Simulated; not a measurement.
One change: `[CH3][Al]([SiH3])[Cl]` becomes `[CH3][In]([SiH3])[Cl]`.

PBE0-D4/def2-TZVP geometries, multiplicity 1.

Elements past krypton have def2 core potentials.

```csv
property,`[CH3][Al]([SiH3])[Cl]`
HOMO energy (PBE0/def2-TZVPP) / eV,-7.55
HOMO–LUMO gap (B3LYP/def2-TZVPP) / eV,5.59
LUMO energy (PBE0/def2-TZVPP) / eV,-1.59
HOMO–LUMO gap (PBE/def2-TZVPP) / eV,4.09
size of the dipole moment (ωB97M-V/def2-TZVPP) / D,1.68
HOMO energy (ωB97M-V/def2-TZVPP) / eV,-9.56
```

What does the change do to each property? (An estimate is asked.)

The calculation gave: 
| property | `[CH3][In]([SiH3])[Cl]` | shift |
| --- | --- | --- |
| HOMO energy (PBE0/def2-TZVPP) / eV | -7.42 | 0.13 |
| HOMO–LUMO gap (B3LYP/def2-TZVPP) / eV | 5.11 | -0.48 |
| LUMO energy (PBE0/def2-TZVPP) / eV | -1.84 | -0.25 |
| HOMO–LUMO gap (PBE/def2-TZVPP) / eV | 3.77 | -0.32 |
| size of the dipole moment (ωB97M-V/def2-TZVPP) / D | 3.32 | 1.64 |
| HOMO energy (ωB97M-V/def2-TZVPP) / eV | -9.43 | 0.13 |

With PBE0 the HOMO rises by 0.13 eV and the LUMO falls by 0.25 eV, so the gap narrows by about 0.38 eV. PBE moves the HOMO by 0.12 eV and ωB97M-V by 0.13 eV. Dipoles are sizes alone; their direction can turn.

B3LYP here is the variant with VWN-RPA as its local correlation; programs differ in this.

Positive LUMOs are unbound, so they and the gaps depend on the basis.

Wall times of runs on species here (10 atoms): PBE0-D4/def2-TZVPP single point (2 runs), 1.9 to 2.8 s each; B97M-V/def2-TZVPP single point (2 runs), 4.4 to 8 s each; wB97M-V/def2-TZVPP single point (2 runs), 6.5 to 11 s each; PBE0-D4/def2-TZVP relaxation (2 runs), 13 to 16 s each; PBE0-D4/def2-TZVP vibrational analysis (2 runs), 76 s to 2.1 min each. They ran on 2 to 4 threads (processor not recorded). The program was a development build.
